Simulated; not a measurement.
Relaxation of [Cl4HSi2]+ (intended: bonds 4 Cl–Si, 1 H–Si, 1 Si–Si; torsions set: Cl1-Si2-Si3-Cl4 = 180 deg). Method: B3LYP (VWN5)/def2-TZVP, restricted.

Input:
```yaml
crystal:
  periodic: [false, false, false]
  atoms:
    - { symbol: Cl, position_ang: [2.6114, -1.2874, -0.2382] }
    - { symbol: Si, position_ang: [1.3115, 0.1578, -0.3007] }
    - { symbol: Si, position_ang: [-1.0453, -0.0362, 0.228] }
    - { symbol: Cl, position_ang: [-1.8378, 1.7824, -0.024] }
    - { symbol: Cl, position_ang: [-1.1534, -0.6832, 2.1177] }
    - { symbol: Cl, position_ang: [-1.7596, -1.3792, -1.0674] }
    - { symbol: H, position_ang: [1.8731, 1.446, -0.7155] }
basis:
  gaussian: { orbitals: def2-TZVP }
hamiltonian:
  xc: b3lyp5
total_charge: 1
magnetization:
  spin_polarized: false
relax:
  f_tol: 0.004
  max_steps: 150
  escape_saddle: false
```

Output:

```
[...]
integrals: 0.23 GiB planned
1618 factors; their error is unknown
mean field: 1.84 GiB planned
mean field evaluation 1: about -65850.5212 eV, gradient 3.4e1 eV
mean field evaluation 2: about -65850.6101 eV, gradient 3.5e1 eV
mean field evaluation 4: about -65853.1580 eV, gradient 2.0e0 eV
mean field evaluation 8: about -65853.1642 eV, gradient 5.9e-2 eV
mean field evaluation 16: about -65853.3322 eV, gradient 7.5e-5 eV
mean field -65853.33219816 eV, -2420.0653212905 hartree, gradient 7.5e-5 eV, S^2 0.000000; 0 other end points of the search recorded, 0 dependent functions left out
the calculation of the forces begins
reference -65853.33251316 eV, -2420.0653328665 hartree; 48, 48 occupied and 180, 180 virtual orbitals, 1618 factors
relax step   1: F+E_penalty+E_count = -65853.33219816 eV  Δ(F+E_penalty+E_count) = +0.000e0 eV  max|allowed force component| = 9.813e-1 eV/Å  Δτ_max = 0.0000 Å  (27 SCF iters, accepted)
these checks for a lower state are left out or cut short: starts, cluster_reference, orbital_swaps, neighbouring_geometries, increment
integrals: 0.23 GiB planned
1618 factors; their error is unknown
mean field: 1.96 GiB planned
mean field -65853.36813395 eV, -2420.0666419064 hartree, gradient 2.3e-5 eV, S^2 0.000000; 0 other end points of the search recorded, 0 dependent functions left out
the calculation of the forces begins
reference -65853.36844813 eV, -2420.0666534526 hartree; 48, 48 occupied and 180, 180 virtual orbitals, 1618 factors
relax step   2: F+E_penalty+E_count = -65853.36813395 eV  Δ(F+E_penalty+E_count) = -3.594e-2 eV  max|allowed force component| = 2.128e-1 eV/Å  Δτ_max = 0.1067 Å  (29 SCF iters, accepted)
these checks for a lower state are left out or cut short: starts, cluster_reference, orbital_swaps, neighbouring_geometries, increment
integrals: 0.23 GiB planned
1618 factors; their error is unknown
mean field: 1.84 GiB planned
mean field -65853.38675812 eV, -2420.0673263322 hartree, gradient 7.2e-6 eV, S^2 0.000000; 0 other end points of the search recorded, 0 dependent functions left out
the calculation of the forces begins
reference -65853.38707324 eV, -2420.0673379127 hartree; 48, 48 occupied and 180, 180 virtual orbitals, 1618 factors
relax step   3: F+E_penalty+E_count = -65853.38675812 eV  Δ(F+E_penalty+E_count) = -1.862e-2 eV  max|allowed force component| = 6.764e-2 eV/Å  Δτ_max = 0.0589 Å  (30 SCF iters, accepted)
these checks for a lower state are left out or cut short: starts, cluster_reference, orbital_swaps, neighbouring_geometries, increment
integrals: 0.23 GiB planned
1618 factors; their error is unknown
mean field: 1.96 GiB planned
mean field evaluation 32: about -65853.2222 eV, gradient 3.6e-4 eV
mean field -65853.38723143 eV, -2420.0673437261 hartree, gradient 7.9e-5 eV, S^2 0.000000; 0 other end points of the search recorded, 0 dependent functions left out
the calculation of the forces begins
reference -65853.38754636 eV, -2420.0673552995 hartree; 48, 48 occupied and 180, 180 virtual orbitals, 1618 factors
relax step   4: F+E_penalty+E_count = -65853.38723143 eV  Δ(F+E_penalty+E_count) = -4.733e-4 eV  max|allowed force component| = 2.821e-2 eV/Å  Δτ_max = 0.0061 Å  (29 SCF iters, accepted)
these checks for a lower state are left out or cut short: starts, cluster_reference, orbital_swaps, neighbouring_geometries, increment
integrals: 0.23 GiB planned
1618 factors; their error is unknown
mean field: 1.96 GiB planned
mean field -65853.38783353 eV, -2420.0673658528 hartree, gradient 8.0e-5 eV, S^2 0.000000; 0 other end points of the search recorded, 0 dependent functions left out
the calculation of the forces begins
reference -65853.38814815 eV, -2420.0673774149 hartree; 48, 48 occupied and 180, 180 virtual orbitals, 1618 factors
relax step   5: F+E_penalty+E_count = -65853.38783353 eV  Δ(F+E_penalty+E_count) = -6.021e-4 eV  max|allowed force component| = 3.209e-2 eV/Å  Δτ_max = 0.0158 Å  (28 SCF iters, accepted)
these checks for a lower state are left out or cut short: starts, cluster_reference, orbital_swaps, neighbouring_geometries, increment
integrals: 0.23 GiB planned
1618 factors; their error is unknown
mean field: 1.96 GiB planned
mean field -65853.38817199 eV, -2420.0673782910 hartree, gradient 8.2e-5 eV, S^2 0.000000; 0 other end points of the search recorded, 0 dependent functions left out
the calculation of the forces begins
reference -65853.38848641 eV, -2420.0673898457 hartree; 48, 48 occupied and 180, 180 virtual orbitals, 1618 factors
relax step   6: F+E_penalty+E_count = -65853.38817199 eV  Δ(F+E_penalty+E_count) = -3.385e-4 eV  max|allowed force component| = 3.003e-2 eV/Å  Δτ_max = 0.0333 Å  (27 SCF iters, accepted)
these checks for a lower state are left out or cut short: starts, cluster_reference, orbital_swaps, neighbouring_geometries, increment
integrals: 0.24 GiB planned
1618 factors; their error is unknown
mean field: 1.96 GiB planned
mean field -65853.38653530 eV, -2420.0673181436 hartree, gradient 8.1e-5 eV, S^2 0.000000; 0 other end points of the search recorded, 0 dependent functions left out
the calculation of the forces begins
reference -65853.38684926 eV, -2420.0673296815 hartree; 48, 48 occupied and 180, 180 virtual orbitals, 1618 factors
relax step   7: F+E_penalty+E_count = -65853.38653530 eV  Δ(F+E_penalty+E_count) = +1.637e-3 eV  max|allowed force component| = 1.454e-1 eV/Å  Δτ_max = 0.0254 Å  (28 SCF iters, rejected (line search))
these checks for a lower state are left out or cut short: starts, cluster_reference, orbital_swaps, neighbouring_geometries, increment
integrals: 0.23 GiB planned
1618 factors; their error is unknown
mean field: 1.96 GiB planned
mean field -65853.38840228 eV, -2420.0673867538 hartree, gradient 8.0e-5 eV, S^2 0.000000; 0 other end points of the search recorded, 0 dependent functions left out
the calculation of the forces begins
reference -65853.38871657 eV, -2420.0673983038 hartree; 48, 48 occupied and 180, 180 virtual orbitals, 1618 factors
relax step   8: F+E_penalty+E_count = -65853.38840228 eV  Δ(F+E_penalty+E_count) = -2.303e-4 eV  max|allowed force component| = 1.585e-3 eV/Å  Δτ_max = 0.0079 Å  (29 SCF iters, accepted)
integrals: 0.23 GiB planned
1618 factors; their error is unknown
mean field: 1.96 GiB planned
mean field evaluation 64: about -65853.2204 eV, gradient 1.6e-1 eV
mean field -65853.38840228 eV, -2420.0673867538 hartree, gradient 8.0e-5 eV, S^2 0.000000; 1 other end points of the search recorded, 0 dependent functions left out
the calculation of the forces begins
reference -65853.38871657 eV, -2420.0673983038 hartree; 48, 48 occupied and 180, 180 virtual orbitals, 1618 factors
Total energy: -65853.38871657 eV, -2420.0673983038 hartree
Atom 0 at     2.517170    -1.312771    -0.199192 Å, force    -0.000148     0.001585     0.000010 eV/Å
Atom 1 at     1.261528     0.216382    -0.303107 Å, force    -0.000934    -0.001378     0.000408 eV/Å
Atom 2 at    -1.062319    -0.050871     0.226493 Å, force     0.000349     0.000105     0.000055 eV/Å
Atom 3 at    -1.841172     1.789561    -0.020922 Å, force    -0.000207     0.001350    -0.000072 eV/Å
Atom 4 at    -1.080582    -0.696747     2.134159 Å, force     0.000806    -0.000095     0.001174 eV/Å
Atom 5 at    -1.729614    -1.406367    -1.106097 Å, force     0.000550    -0.000256    -0.001504 eV/Å
Atom 6 at     1.934888     1.461014    -0.731434 Å, force    -0.000415    -0.001311    -0.000070 eV/Å
Dipole moment:     0.882296     0.271294    -0.239685 e Å
```

Vibrations at the relaxed geometry, end of the output:

```
WARN: phonons: modes at or below zero, which the zero-point energy, F, S and C_V leave out: 1, the lowest at -29.58 cm⁻¹ …
Total energy: -65853.38871313 eV, -2420.0673981776 hartree
Atom 0 at     2.517170    -1.312771    -0.199192 Å, force    -0.000206     0.001679     0.000006 eV/Å
Atom 1 at     1.261528     0.216382    -0.303107 Å, force    -0.000917    -0.001453     0.000365 eV/Å
Atom 2 at    -1.062319    -0.050871     0.226493 Å, force     0.000497     0.000339     0.000131 eV/Å
Atom 3 at    -1.841172     1.789561    -0.020922 Å, force    -0.000172     0.001222    -0.000080 eV/Å
Atom 4 at    -1.080582    -0.696747     2.134159 Å, force     0.000715    -0.000153     0.001181 eV/Å
Atom 5 at    -1.729614    -1.406367    -1.106097 Å, force     0.000493    -0.000316    -0.001531 eV/Å
Atom 6 at     1.934888     1.461014    -0.731434 Å, force    -0.000410    -0.001317    -0.000073 eV/Å
Dipole moment:     0.882295     0.271303    -0.239686 e Å
Vibrations: -29.58 55.58 60.06 132.68 170.64 177.57 219.72 353.68 444.97 482.67 632.19 637.89 648.13 789.52 2252.23 cm⁻¹, zero-point energy 0.437510 eV
```

Outcome: the intended bonds are there; probably a shallow saddle point (30i cm⁻¹; another run reaches a lower structure with the same bonds). Another start of this set ends 0.32 kcal/mol lower at this level (same bonds; that end against this one: another conformation, Cl–Si–Si–Cl torsions 0/121° against 59/61/179°; Cs). Bonds are judged by distance (1.2 times the sum of covalent radii, 1.32 for bridging hydrogen, 1.5 where pieces are held stiffly; atoms across a flat four-ring of two O, N, S or halogen bridges, and doubly bridged s-block atoms, are not joined).
